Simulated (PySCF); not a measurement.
H₄BeOSSi, singlet, geometry from GFN2-xTB (such geometries of metal compounds can be far from the true shape); B3LYP/6-31G*, IEF-PCM(chloroform) (PySCF).

The PySCF input:
```python
from pyscf import gto, scf, dft, solvent

mol = gto.M(
    atom='''
Be    0.26136023    0.28940997    0.54484474
S     0.91392616    1.19100931    2.10107710
H     2.01002560    0.50232737    2.34581526
O    -0.27010610   -0.31995557   -0.58763127
Si   -0.88697221   -1.03702715   -1.91078852
H    -2.29728571   -1.27174789   -1.61316817
H    -0.12258912   -2.27211933   -2.07013639
H    -0.67995032   -0.09422429   -3.00703361
''',
    basis='6-31g*',
    verbose=4,
)

mf = dft.RKS(mol)
mf.xc = 'b3lyp'
mf = mf.PCM()
mf.with_solvent.method = 'IEF-PCM'
mf.with_solvent.eps = 4.7113
mf.kernel()
```

Question: Predict the main parts of the log of this PySCF run.

Answer: 
```
PySCF version 2.14.0

[INPUT] verbose = 4
[INPUT] num. atoms = 8
[INPUT] num. electrons = 46
[INPUT] charge = 0
[INPUT] spin (= nelec alpha-beta = 2S) = 0
[INPUT] symmetry False subgroup None
[INPUT] Mole.unit = angstrom
[INPUT] Symbol           X                Y                Z      unit          X                Y                Z       unit  Magmom
[INPUT]  1 Be     0.261360230000   0.289409970000   0.544844740000 AA    0.493899254553   0.546905581019   1.029607339010 Bohr   0.0
[INPUT]  2 S      0.913926160000   1.191009310000   2.101077100000 AA    1.727070140475   2.250681407707   3.970460285595 Bohr   0.0
[INPUT]  3 H      2.010025600000   0.502327370000   2.345815260000 AA    3.798397887365   0.949261154173   4.432948380225 Bohr   0.0
[INPUT]  4 O     -0.270106100000  -0.319955570000  -0.587631270000 AA   -0.510426553574  -0.604628399329  -1.110462162530 Bohr   0.0
[INPUT]  5 Si    -0.886972210000  -1.037027150000  -1.910788520000 AA   -1.676134557000  -1.959697297238  -3.610866984763 Bohr   0.0
[INPUT]  6 H     -2.297285710000  -1.271747890000  -1.613168170000 AA   -4.341240821777  -2.403255211593  -3.048446034166 Bohr   0.0
[INPUT]  7 H     -0.122589120000  -2.272119330000  -2.070136390000 AA   -0.231659862651  -4.293683256030  -3.911990817596 Bohr   0.0
[INPUT]  8 H     -0.679950320000  -0.094224290000  -3.007033610000 AA   -1.284919883110  -0.178058102382  -5.682469970262 Bohr   0.0

nuclear repulsion = 158.06557496789
number of shells = 36
number of NR pGTOs = 172
number of NR cGTOs = 72
basis = 6-31g*
ecp = {}

******** <class 'pyscf.solvent._attach_solvent.PCMRKS'> ********
method = PCMRKS
initial guess = minao
damping factor = 0
level_shift factor = 0
DIIS = <class 'pyscf.scf.diis.CDIIS'>
diis_start_cycle = 1
diis_space = 8
diis_damp = 0
SCF conv_tol = 1e-09
SCF conv_tol_grad = None
SCF max_cycles = 50
direct_scf = True
direct_scf_tol = 1e-13
XC library pyscf.dft.libxc version 7.1.2
    S. Lehtola, C. Steigemann, M. J. T. Oliveira, and M. A. L. Marques,  SoftwareX 7, 1–5 (2018)
XC functionals = b3lyp
    P. J. Stephens, F. J. Devlin, C. F. Chabalowski, and M. J. Frisch,  J. Phys. Chem. 98, 11623 (1994)
radial grids:
    Treutler-Ahlrichs [JCP 102, 346 (1995); DOI:10.1063/1.469408] (M4) radial grids

becke partition: Becke, JCP 88, 2547 (1988); DOI:10.1063/1.454033
pruning grids: <function nwchem_prune>
grids dens level: 3
symmetrized grids: False
atomic radii adjust function: <function treutler_atomic_radii_adjust>
small_rho_cutoff = 0
******** <class 'pyscf.solvent.pcm.PCM'> (In testing) ********

WARN: PCM is an experimental feature. It is still in testing.
Features and APIs may be changed in the future.

lebedev_order = 29 (302 grids per sphere)
eps = 4.7113
frozen = False
Set gradient conv threshold to 3.16228e-05
Initial guess from minao.
tot grids = 105096
PCM E_diel = -0.000626067434684006
Solvent Energy = -0.000626067434684006
init E= -780.351388974569
  HOMO = -0.304979942808541  LUMO = -0.0547988616948536  gap/eV = 6.80777
PCM E_diel = -0.00825415877002872
Solvent Energy = -0.00825415877002872
cycle= 1 E= -780.056610625809  delta_E= 0.295  |g|= 0.867  |ddm|= 2.85
  HOMO = -0.142861377904857  LUMO = 0.0235223140069376  gap/eV = 4.52753
PCM E_diel = -0.00762110117309146
Solvent Energy = -0.00762110117309146
cycle= 2 E= -779.605834147378  delta_E= 0.451  |g|= 1.71  |ddm|= 1.72
  HOMO = -0.240035799759249  LUMO = -0.000747000838309031  gap/eV = 6.51138
PCM E_diel = -0.00537363162148503
Solvent Energy = -0.00537363162148503
cycle= 3 E= -780.201594772153  delta_E= -0.596  |g|= 0.119  |ddm|= 1.21
  HOMO = -0.267588710769109  LUMO = 0.00319255114543182  gap/eV = 7.36833
PCM E_diel = -0.00633649185419466
Solvent Energy = -0.00633649185419466
cycle= 4 E= -780.20502357909  delta_E= -0.00343  |g|= 0.0484  |ddm|= 0.21
  HOMO = -0.257023112046845  LUMO = 0.00372872571061444  gap/eV = 7.09542
PCM E_diel = -0.00588951107070513
Solvent Energy = -0.00588951107070513
cycle= 5 E= -780.205799062184  delta_E= -0.000775  |g|= 0.00521  |ddm|= 0.076
  HOMO = -0.257541876733897  LUMO = 0.00352975955461909  gap/eV = 7.10412
PCM E_diel = -0.00595505376849245
Solvent Energy = -0.00595505376849245
cycle= 6 E= -780.205806928121  delta_E= -7.87e-06  |g|= 0.00113  |ddm|= 0.00736
  HOMO = -0.257467285675926  LUMO = 0.00356446835871216  gap/eV = 7.10304
PCM E_diel = -0.00594157651337749
Solvent Energy = -0.00594157651337749
cycle= 7 E= -780.205807345117  delta_E= -4.17e-07  |g|= 0.000116  |ddm|= 0.00155
  HOMO = -0.257454770474288  LUMO = 0.0035619510716276  gap/eV = 7.10263
PCM E_diel = -0.00594329869639037
Solvent Energy = -0.00594329869639037
cycle= 8 E= -780.205807350043  delta_E= -4.93e-09  |g|= 2.92e-05  |ddm|= 0.000208
  HOMO = -0.257455672362067  LUMO = 0.00355995097838591  gap/eV = 7.10260
PCM E_diel = -0.00594308603654737
Solvent Energy = -0.00594308603654737
cycle= 9 E= -780.205807350303  delta_E= -2.59e-10  |g|= 5.64e-06  |ddm|= 3.83e-05
  HOMO = -0.257455707394626  LUMO = 0.00356100696230266  gap/eV = 7.10263
PCM E_diel = -0.0059431220468165
Solvent Energy = -0.0059431220468165
Extra cycle  E= -780.205807350298  delta_E= 5e-12  |g|= 7.69e-06  |ddm|= 1.25e-05
converged SCF energy = -780.205807350298
```
